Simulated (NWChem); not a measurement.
System: C$_{2}$HCl$_{2}$ cation

Input file for NWChem:

```
start job
memory heap 200 mb stack 900 mb global 1100 mb
charge 1
geometry units angstroms noautosym nocenter noautoz
  Cl     0.259895    -2.079979     0.000000
  C     -0.242677    -0.602587     0.000000
  C     -0.678919     0.621355     0.000000
  Cl     0.324676     1.980408     0.000000
  H     -1.778305     0.756121     0.000000
end
basis spherical
  * library 6-31g*
end
dft
  xc b3lyp
  iterations 150
end
property
  shielding
end
task dft property
```

The geometry was optimised at PBE0/def2-SVP. B3LYP is NWChem's, with the RPA form of VWN correlation.

GIAO values for the isolated, static molecule; σ is the absolute isotropic shielding, δ = σ(reference) − σ with the isolated reference molecule computed at the same levels (13C: tetramethylsilane, 1H: tetramethylsilane).

Atoms are numbered as in the input.

Question: Predict the main results of this run. (B3LYP/6-31G* (spherical d), GIAO.) Quantities: σ Cl1 (ppm); δ C2 (ppm); δ C3 (ppm); σ Cl4 (ppm); δ H5 (ppm).

Answer: 
| Property | Value |
|---|---|
| σ Cl1 (ppm) | 86.2 |
| δ C2 (ppm) | 420.4 |
| δ C3 (ppm) | 89.9 |
| σ Cl4 (ppm) | 859.6 |
| δ H5 (ppm) | 9.73 |
